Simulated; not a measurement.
A set of 12 reactions (atomization), with CCSD(T)/CBS values in kJ/mol:

| reaction | ΔE |
| --- | --- |
| `CC1=[N+](C)[B-](C)(Cl)N1C` → B• + 5 C• + Cl• + 12 H• + 2 N• | 8432.1 |
| `CCCCC(C)=O` → 6 C• + 12 H• + O• | 7787.0 |
| `C[NH][Sn]([F])([F])[F]` → C• + 3 F• + 4 H• + N• + Sn• | 3579.8 |
| `C[O][SnH2][O]C` → 2 C• + 8 H• + 2 O• + Sn• | 4498.2 |
| `[Cl][In-]([Cl])([Cl])[SeH2+]` → 3 Cl• + 2 H• + In• + Se• | 1774.6 |
| `CCC(=O)C(C)C` → 6 C• + 12 H• + O• | 7788.9 |
| `[CH3][Zn][Si@@H]([SiH3])[C@H](C)[SiH3]` → 3 C• + 14 H• + 3 Si• + Zn (atom) | 6876.0 |
| `CCCC(O)CO` → 5 C• + 12 H• + 2 O• | 7517.1 |
| `N#Cc1cccc(C#N)c1` → 8 C• + 4 H• + 2 N• | 7338.5 |
| `[CH3][SnH2][GeH3]` → C• + Ge• + 8 H• + Sn• | 3188.7 |
| `C[N]([GeH3])C(C)(C)C` → 5 C• + Ge• + 15 H• + N• | 8124.2 |
| `COC(C)(C)OC` → 5 C• + 12 H• + 2 O• | 7473.2 |

Computed with an electronic-structure code on PBE0-D4/def2-TZVP structures; ΔE is electronic, products minus reactants. CBS: MP2 limit from def2 TZ/QZ plus the TZ coupled-cluster correction, frozen cores. This one scheme is used for every species, atoms too. For atomizations the MP2-based limit and the directly extrapolated one differ by several kJ/mol either way, and by 10 to 25 for some Ge, Se and Sn compounds, so smaller differences from it don't rank the levels. Functionals use def2-TZVPP. B3LYP here is the variant with VWN-RPA as its local correlation; programs differ in this. Open shells (•) are unrestricted, without spin–orbit coupling. Spin–orbit coupling would lower the free atoms: a little for B, C, Cl, F, O, Si; clearly for Ge, Se; strongly for In, Sn. def2 core potentials past Kr. For Ge, In, Se, Sn outer-core shells are correlated without core-valence functions, so the limit isn't a true one: a few kJ/mol of doubt a bond, and 10 to 20 or more in all where bonds break to atoms. Scalar relativity is left out up to krypton. Each species was taken in one conformer, which may not be the lowest.

Question: Give the mean, mean absolute and largest difference (level minus CCSD(T)/CBS, kJ/mol) for: BLYP-D4, r2SCAN-D4, r2SCANh-D4, r2SCAN0-D4, BHLYP-D4, CAM-B3LYP-D4, B2PLYP, revPBE, BLYP, PBE0, B3LYP, CAM-B3LYP, CCSD(T)/def2-SVP, CCSD/def2-TZVPP. (Estimate.)

Answer: The calculation gave: 
| level | mean | mean absolute | largest |
| --- | --- | --- | --- |
| BLYP-D4 | -23.3 | 54.2 | 145.9 |
| r2SCAN-D4 | 9.6 | 29.4 | 79.5 |
| r2SCANh-D4 | -25.8 | 29.1 | -86.0 |
| r2SCAN0-D4 | -76.0 | 76.0 | -149.8 |
| BHLYP-D4 | -178.7 | 178.7 | -263.5 |
| CAM-B3LYP-D4 | 19.9 | 38.2 | 82.6 |
| B2PLYP | -73.7 | 76.0 | -108.2 |
| revPBE | -138.1 | 148.3 | -249.7 |
| BLYP | -105.7 | 114.6 | -216.9 |
| PBE0 | -10.4 | 57.0 | 144.7 |
| B3LYP | -70.3 | 70.8 | -119.3 |
| CAM-B3LYP | -13.2 | 29.1 | -90.5 |
| CCSD(T)/def2-SVP | -289.8 | 289.8 | -360.5 |
| CCSD/def2-TZVPP | -243.9 | 243.9 | -379.6 |

The largest T1 diagnostic in the set is 0.017, for Zn (atom) (customary mark 0.02).

CCSD(T)/CBS is a level of theory with its own doubt, and the functionals carry their triple-zeta basis error, so these figures describe this set and don't rank the functionals.

Wall-clock times of runs on species here (7 to 22 atoms): BLYP-D4/def2-TZVPP single point (12 runs), 1 to 14 s each on 2 to 5 threads, plus one NVIDIA H100 GPU for 8 of the runs; r2SCAN0-D4/def2-TZVPP single point (12 runs), 1.9 to 17 s each on 2 to 5 threads, plus one NVIDIA H100 GPU for 8 of the runs; CAM-B3LYP-D4/def2-TZVPP single point (12 runs), 1.6 to 16 s each on 2 to 5 threads, plus one NVIDIA H100 GPU for 8 of the runs; r2SCAN-D4/def2-TZVPP single point (12 runs), 1.8 to 14 s each on 2 to 5 threads, plus one NVIDIA H100 GPU for 8 of the runs; PBE0-D4/def2-TZVP relaxation (12 runs), 8 s to 2.5 min each on 2 to 5 threads, plus one NVIDIA H100 GPU for 8 of the runs; PBE0-D4/def2-TZVP vibrational analysis (5 runs), 59 s to 3.4 min each on 2 to 4 threads, plus one NVIDIA H100 GPU for one of the runs. They ran on various AMD EPYC, Arm Neoverse and Intel Xeon processors. The hosts and some GPUs were shared, so the times are rough. The program was a development build.
